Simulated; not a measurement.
Program: an electronic-structure code. Geometries: PBE0-D4/def2-TZVP. ΔE: electronic, gas phase. CCSD(T)/CBS is the MP2 limit (def2-TZVPP, def2-QZVPP) plus CCSD(T) − MP2 in def2-TZVPP, frozen cores. Double bonds are as drawn, so ΔE can hold a change between cis and trans. Functionals use def2-TZVPP. Each species was taken in one conformer, which may not be the lowest.

`CO[SiH2][BH][AlH2]` + `C/C=C/N` → `C/C=C\[NH][AlH2]` + `B[SiH2]OC`  (cleavage of the Al–B bond)

Q: Is it downhill or uphill in electronic energy at CCSD(T)/CBS, and by how much? (Estimate.)

A: the program gave: Downhill: ΔE = -121.6 kJ/mol.

Q: What do these levels give: r2SCAN-D4, ωB97X-V, B2PLYP, MP2/def2-TZVPP, CCSD/def2-TZVPP, SCS-MP2/def2-QZVPP? (Estimate.)

A: Computed: r2SCAN-D4 -116.4, ωB97X-V -118.0, B2PLYP -126.2, MP2/def2-TZVPP -134.1, CCSD/def2-TZVPP -122.6, SCS-MP2/def2-QZVPP -132.7 kJ/mol.

Largest T1 diagnostic among the species: 0.013.

From PBE to PBE0 (25 % exact exchange), in def2-TZVPP and without D4, ΔE moves by −4.1 kJ/mol.

Wall-clock times of runs on species here (11 to 13 atoms): PBE0-D4/def2-TZVPP single point (4 runs), 2.9 to 3.7 s each; CCSD(T)/def2-TZVPP single point (4 runs), 1.9 to 5.8 min each. They ran on 2 to 4 threads of Arm Neoverse V1 or Arm Neoverse V2. The hosts were shared, so the times are rough. The program was a development build.
